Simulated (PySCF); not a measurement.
Spectra and structures to be paired. Computed, not measured: PySCF 2.14.0, density-fitted response routines, TDDFT CAM-B3LYP/def2-SVPD, vertical, gas phase, core orbitals frozen in the response. Geometries: GFN2-xTB; one conformer of each isolated species. Triplets are in the Tamm–Dancoff approximation.

A. `O=C=C(F)CC[SiH3]`
B. `C(#C)C([SiH2]S)=C`
C. `ClC[SiH2]P[SiH2]Cl`
D. `[SiH3]C#C[C@@H]1CS1`

Lowest singlet levels (six at most, fewer where fewer were computed) with oscillator strengths:

1. 276 nm (f 0.006); 221 nm (f 0.018); 211 nm (f 0.060); 211 nm (f 0.033); 204 nm (f 0.009); 192 nm (f 0.029); T1 4.00 eV
2. 481 nm (f 0.001); 207 nm (f 0.007); 182 nm (f 0.007); 175 nm (f 0.070); 168 nm (f 0.011); 166 nm (f 0.005); T1 2.12 eV
3. 240 nm (f 0.001); 223 nm (f 0.158); 205 nm (f 0.009); 201 nm (f 0.011); 200 nm (f 0.004); 191 nm (f 0.020); T1 3.41 eV
4. 215 nm (f 0.010); 191 nm (f 0.063); 186 nm (f 0.041); 181 nm (f 0.017); 179 nm (f 0.011); 174 nm (f 0.054); T1 5.28 eV

Question: Match each spectrum to its molecule.

Answer: 1 = D, 2 = A, 3 = B, 4 = C.
- A: S1 at 2.58 eV, HOMO→LUMO (98%); Löwdin shares by element: HOMO carbon 54% or more, oxygen 22%, fluorine 12%; LUMO carbon 52% or more, oxygen 31%, fluorine 9%; HOMO -8.13 and LUMO -0.83 eV.
- B: S1 at 5.16 eV, HOMO-2→LUMO (55%), HOMO-1→LUMO (35%); Löwdin shares by element: HOMO carbon 87%; LUMO carbon 78% (atoms not listed hold the other 22%); HOMO -8.66 and LUMO -0.27 eV.
- C: S1 at 5.78 eV, HOMO→LUMO (73%), HOMO→LUMO+1 (16%); Löwdin shares by element: HOMO phosphorus 61%, silicon 21%, hydrogen 6% or more; LUMO silicon 33%, phosphorus 18%, chlorine 10% or more (atoms not listed hold the other 39%); HOMO -8.72 and LUMO 0.39 eV.
- D: S1 at 4.49 eV, HOMO→LUMO (86%); Löwdin shares by element: HOMO sulfur 71%, carbon 20% or more; LUMO carbon 40% or more, sulfur 40% (atoms not listed hold the other 19%); HOMO -8.17 and LUMO 0.19 eV.

Without π bonds the low states are Rydberg-like; a valence basis with one diffuse set may place them up to an eV too high.

Cost: 4 timed runs behind this (TDDFT CAM-B3LYP/def2-SVPD; inputs of 12 to 14 atoms) took 48 to 80 s of wall time each, on one thread of Arm Neoverse N1 or Arm Neoverse V1. The hosts were shared, so the times are rough.
